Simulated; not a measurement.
Bk XLIV, configuration [Kr] 4d10 4f8 (the NIST ground configuration).

All-electron calculation, scalar-relativistic Kohn-Sham, r2SCAN, spin-polarised, spherical densities, finite nucleus; open shells are filled with parallel spins first (spin-orbit coupling, left out, can overturn this in heavy ions); meta-GGA in the generalised Kohn-Sham scheme; Fermi nuclear charge, rms radius 5.82 fm (estimated from 0.836 A^(1/3) + 0.57 fm). Program: a radial shooting solver on a logarithmic mesh with Libxc functionals.

Energy parts (Ry):
part                        energy
total                  -61917.3801
kinetic                 74870.2811
electron-nucleus      -151261.7199
Hartree                 15372.9863
exchange-correlation     -898.9277

Orbitals (lengths in bohr, moments of r in powers of bohr; <r^-3> diverges for s and p1/2):
| orbital | occ. | eigenvalue (Ry) | <r> | <r^-3> |
|---|---|---|---|---|
| 1s up | 1 | -9845.890 | 0.01260 | - |
| 1s down | 1 | -9845.892 | 0.01260 | - |
| 2s up | 1 | -1985.771 | 0.05282 | - |
| 2s down | 1 | -1985.757 | 0.05282 | - |
| 2p up | 3 | -1641.572 | 0.04998 | 59760 |
| 2p down | 3 | -1641.551 | 0.04998 | 59770 |
| 3s up | 1 | -604.4781 | 0.1360 | - |
| 3s down | 1 | -603.5131 | 0.1358 | - |
| 3p up | 3 | -509.5705 | 0.1413 | 14950 |
| 3p down | 3 | -508.5274 | 0.1411 | 15000 |
| 3d up | 5 | -434.0471 | 0.1288 | 1575 |
| 3d down | 5 | -433.2451 | 0.1286 | 1581 |
| 4s up | 1 | -244.0606 | 0.2850 | - |
| 4s down | 1 | -242.7571 | 0.2856 | - |
| 4p up | 3 | -211.5589 | 0.3049 | 4452 |
| 4p down | 3 | -210.3820 | 0.3056 | 4413 |
| 4d up | 5 | -181.9816 | 0.3089 | 449.9 |
| 4d down | 5 | -180.7781 | 0.3099 | 445.3 |
| 4f up | 7 | -153.3804 | 0.2896 | 108.6 |
| 4f down | 1 | -151.9059 | 0.2908 | 108.0 |
| 5s up | 0 | -127.5396 | 0.5170 | - |
| 5s down | 0 | -126.8417 | 0.5186 | - |
| 5p up | 0 | -114.2715 | 0.5548 | 1696 |
| 5p down | 0 | -113.6413 | 0.5569 | 1679 |

The highest occupied level is 4f down at -2066.8 eV. The density falls to 0.001 e/bohr^3 at r = 0.93 bohr. For comparison, the ionisation energy in NIST's Atomic Spectra Database is 2050 eV (theoretical). In exact Kohn-Sham theory the highest level is minus the ionisation energy, but local and semilocal functionals leave it too shallow, through self-interaction and a potential that decays too fast; potentials with the right tail come closer. Summed over all electrons, <r^2> = 3.077 bohr^2, which gives a Langevin (diamagnetic) susceptibility term of -2.44 x 10^-6 cm^3/mol. The spin density at the nucleus is -133.1 e/bohr^3 (1s 0.3, 2s -29.2, 3s -485.7, 4s 381.5). The electron density at the nucleus is 1.052e+07 e/bohr^3 (large components only).

The run behind this took 0.24 s on one thread (processor not recorded).
